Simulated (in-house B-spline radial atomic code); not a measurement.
How numerical settings move a run on the americium ion Am³⁺, [Rn] 5f6. Computed with an all-electron radial atomic-structure program (B-spline basis): Dirac-Kohn-Sham BLYP, spherical fractional occupations, Fermi nucleus of rms radius 5.9048 fm.

Command:
```bash
python run_scf.py task.json out
```
Settings of the sound reference run:
```
Z                95
electrons        92
configuration    [Rn] 5f6
hamiltonian      dirac
method           b88,lyp
spin_polarised   False
nucleus          fermi
rms_radius       5.9048
mass_number      243
atomic_mass      243.0614
speed_of_light   137.036
knot_spacing     0.22
spline_order     8
gauss_points     12
box_radius       16.22
max_iterations   70
damping          0.5
damped_steps     3
diis_vectors     10
tolerance        1e-08
start            Thomas-Fermi
```

Cost of the run: 1.7 s on 1 thread of Arm Neoverse V1 (shared host).

It converges in 10 iterations to -30495.896515 hartree, with 5f7/2 at -28.5602 eV. The other runs change the listed settings, some to values that make no sense; their results aren't properties of the atom or ion. Radii are in bohr (the nuclear one in fm), a minus after a letter asks for a j subshell, and «unchanged» means within 1e-8 hartree. The run stops when the residual is below 10 × tolerance × max(1, Z/10), or a noise floor if that is larger, and the energy moves by less than 1e-8 × √|E| hartree; so very loose and very tight tolerances often act alike.

```tsv
changed settings	outcome
knot_spacing = 1.4	converged in 9 iterations, energy +1.86e+03 hartree from the reference, 5f7/2 level -9.9e+01 eV (the program warns: 5f7/2 reaches the box edge; 2s1/2 reaches the box edge)
knot_spacing = 1	converged in 10 iterations, energy +5.39e+02 hartree from the reference, 5f7/2 level -3.1e+01 eV (the program warns: 5f7/2 reaches the box edge; 2s1/2 reaches the box edge)
knot_spacing = 2	converged in 9 iterations, energy +6.99e+03 hartree from the reference, 5f7/2 level -2.0e+02 eV (the program warns: 5f7/2 reaches the box edge; 1s1/2 reaches the box edge)
knot_spacing = 0.75, max_iterations = 60, damping = 0.2	converged in 10 iterations, energy +2.82e+01 hartree from the reference, 5f7/2 level -9.8e-01 eV (the program warns: 4s1/2 reaches the box edge; 4p1/2 reaches the box edge)
knot_spacing = 0.4	converged in 10 iterations, energy +4.15e-02 hartree from the reference, 5f7/2 level -3.5e-03 eV
max_iterations = 5	not converged after 5 iterations, last residual 2.2e-02, last energy +1.04e-02 hartree from the reference
knot_spacing = 0.3	converged in 10 iterations, energy +3.23e-04 hartree from the reference, 5f7/2 level -4.4e-05 eV
max_iterations = 2	not converged after 2 iterations, last residual 5.7e-01, last energy +7.59e+00 hartree from the reference
max_iterations = 3	not converged after 3 iterations, last residual 1.3e-01, last energy +4.80e-01 hartree from the reference
start = bare nucleus	converged in 12 iterations, energy unchanged, 5f7/2 level -3.7e-05 eV
knot_spacing = 0.4, gauss_points = 3, max_iterations = 60, tolerance = 1e-06	converged in 10 iterations, energy +1.77e-01 hartree from the reference, 5f7/2 level -1.2e-02 eV
electrons = 93, configuration = [Rn] 5f6 7p-1, max_iterations = 60	converged in 10 iterations to -30496.4673 hartree, a different physical problem (warning: 7p1/2 reaches the box edge)
spline_order = 10, max_iterations = 100, start = bare nucleus	converged in 12 iterations, energy +8.04e-06 hartree from the reference, 5f7/2 level -4.0e-05 eV
knot_spacing = 0.15	converged in 10 iterations, energy -5.02e-06 hartree from the reference
```

(1) What happens with electrons = 95, configuration = [Rn] 5f6 7s3, max_iterations = 75?

(2) What happens with method = hf, speed_of_light = 71.27242?

(3) What happens with max_iterations = 8?

(4) What happens with knot_spacing = 0.1?

## Answers

(1) Stopped with error: shell 7s holds at most 2 electrons.

(2) Stopped with error: Z/c is past the critical charge.

(3) Not converged after 8 iterations, last residual 2.9e-04, last energy +3.02e-06 hartree from the reference.

(4) Converged in 10 iterations, energy -4.73e-06 hartree from the reference, 5f7/2 level -3.2e-07 eV.
